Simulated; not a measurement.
Starting geometry of a relaxation: Cyclopentasilane, multiplicity 3.

```xyz
15

Si     0.8010     1.1990     1.3182
Si     1.8659    -0.5650     0.2793
Si     0.2415    -1.7107    -0.9984
Si    -1.7215    -0.4372    -0.8557
Si    -1.2199     1.5525     0.2684
H      0.5493     0.8356     2.7865
H      1.5952     2.4078     1.4796
H      2.5767    -1.4763     1.2050
H      2.9656    -0.0325    -0.5938
H      0.1020    -3.0652    -0.5415
H      0.7011    -1.8684    -2.4148
H     -2.7394    -1.1932    -0.1562
H     -2.3174    -0.2135    -2.2121
H     -1.0876     2.6478    -0.6895
H     -2.3126     1.9192     1.1252
```
Charge 0, spin multiplicity 3.

Question: What does the optimisation end at, by PBE0/def2-TZVP, unrestricted?

Answer: After 43 energy evaluations the energy has fallen by 46.3 kcal/mol and it rearranges, SMILES [SiH2][SiH2][SiH2][SiH2][SiH2]. Against the intended bonding: No longer counted as bonds: Si2–Si3 (2.36 → 4.52 Å). The end point (C1): minimum.

Final geometry:
Bonds (Å): Si1–Si2 2.325, Si1–Si5 2.346, Si1–H6 1.490, Si1–H7 1.493, Si2–H8 1.489, Si2–H9 1.488, Si3–Si4 2.327, Si3–H10 1.490, Si3–H11 1.489, Si4–Si5 2.343, Si4–H12 1.490, Si4–H13 1.493, Si5–H14 1.490, Si5–H15 1.491; angles (°): Si2–Si1–Si5 109.2, Si2–Si1–H6 108.6, Si2–Si1–H7 111.6, Si5–Si1–H6 109.9, Si5–Si1–H7 109.8, H6–Si1–H7 107.7, Si1–Si2–H8 115.6, Si1–Si2–H9 113.8, H8–Si2–H9 110.1, Si4–Si3–H10 114.6, Si4–Si3–H11 114.6, H10–Si3–H11 109.9, Si3–Si4–Si5 111.6, Si3–Si4–H12 107.9, Si3–Si4–H13 111.6, Si5–Si4–H12 108.8, Si5–Si4–H13 109.4, H12–Si4–H13 107.5, Si1–Si5–Si4 111.9, Si1–Si5–H14 109.0, Si1–Si5–H15 109.9, Si4–Si5–H14 109.4, Si4–Si5–H15 108.8, H14–Si5–H15 107.8.

At this level the state lies 68.1 kcal/mol above the end found at multiplicity 1. At the end point <S²> = 2.01. Bonds are judged by distance (1.2 times the sum of covalent radii, 1.32 for bridging hydrogen, 1.5 where pieces are held stiffly; atoms across a flat four-ring of two O, N, S or halogen bridges, and doubly bridged s-block atoms, are not joined).

The first relaxation and Hessian took about 50 core-minutes (a rough figure).
